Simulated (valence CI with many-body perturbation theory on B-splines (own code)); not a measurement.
**Pa26+: E2, M1 decay**

Method: valence CI with perturbative core correlation (CI+MBPT): five valence electrons over a frozen Dirac-Fock core [Kr] 4d10 4f14, radial functions for each j: 11 s, 11 p, 10 d, 8 f, 5 g, 2 h, with the one-electron correlation potential Σ1, the two-electron term Σ2, the three-electron term Σ3, Breit, model QED; selected CI, second order for the rest, scaled by the run's own slope (own B-spline code, finite nucleus).

The last digits are not significant, and no measured levels were compared; by estimate large intervals hold to a few tenths of a per cent, small ones and those within an open d or f shell to about a per cent. The list stops below the first excitations out of the core.

Lines 1 to 12 of 12 in falling wavelength, among levels below 1142000 cm⁻¹, chosen from the decays that carry over 1 % of a level's rate. Wavelengths and rates use the calculated energies. Electric multipoles are in the length gauge with retardation, E1 and E2 with the static RPA response of the core. M1 uses the relativistic operator with retardation. Weak lines are less certain than strong ones. Lines between different terms over intervals too small for the method are left out, as are lines whose strength nearly cancels.

Levels are named by their leading jj configuration (3d3/2^4 stands for four electrons in 3d with j = 3/2), which in mixed levels can hold well under half, so a name can repeat and another be missing.

| λ vac (nm) | Upper | Lower | Type | A (s⁻¹) | Branch % |
| --- | --- | --- | --- | --- | --- |
| 20.88 | (5s^2 5p1/2 5p3/2^2) J=3/2 | (5s^2 5p1/2^2 5p3/2) J=3/2 | M1 | 2.02e+06 | 97.2 |
| 20.88 | (5s^2 5p1/2 5p3/2^2) J=3/2 | (5s^2 5p1/2^2 5p3/2) J=3/2 | E2 | 5.70e+04 | 2.7 |
| 20.65 | (5s^2 5p3/2^3) J=3/2 | (5s^2 5p1/2 5p3/2^2) J=1/2 | M1 | 5.10e+05 | 11.4 |
| 20.65 | (5s^2 5p3/2^3) J=3/2 | (5s^2 5p1/2 5p3/2^2) J=1/2 | E2 | 7.43e+04 | 1.7 |
| 19.80 | (5s^2 5p1/2 5p3/2^2) J=5/2 | (5s^2 5p1/2^2 5p3/2) J=3/2 | M1 | 3.52e+05 | 60.3 |
| 19.80 | (5s^2 5p1/2 5p3/2^2) J=5/2 | (5s^2 5p1/2^2 5p3/2) J=3/2 | E2 | 2.32e+05 | 39.6 |
| 19.33 | (5s^2 5p3/2^3) J=3/2 | (5s^2 5p1/2 5p3/2^2) J=5/2 | M1 | 6.06e+05 | 13.6 |
| 19.33 | (5s^2 5p3/2^3) J=3/2 | (5s^2 5p1/2 5p3/2^2) J=5/2 | E2 | 4.27e+05 | 9.6 |
| 18.59 | (5s^2 5p1/2 5p3/2^2) J=1/2 | (5s^2 5p1/2^2 5p3/2) J=3/2 | M1 | 1.26e+06 | 85.1 |
| 18.59 | (5s^2 5p1/2 5p3/2^2) J=1/2 | (5s^2 5p1/2^2 5p3/2) J=3/2 | E2 | 2.20e+05 | 14.9 |
| 18.41 | (5s^2 5p3/2^3) J=3/2 | (5s^2 5p1/2 5p3/2^2) J=3/2 | M1 | 2.54e+06 | 57.0 |
| 18.41 | (5s^2 5p3/2^3) J=3/2 | (5s^2 5p1/2 5p3/2^2) J=3/2 | E2 | 9.49e+04 | 2.1 |

The calculation behind this needed 2.9 min on one thread of Intel Xeon Platinum 8259CL (Skylake/Cascade Lake). The host was shared, so the time is rough.
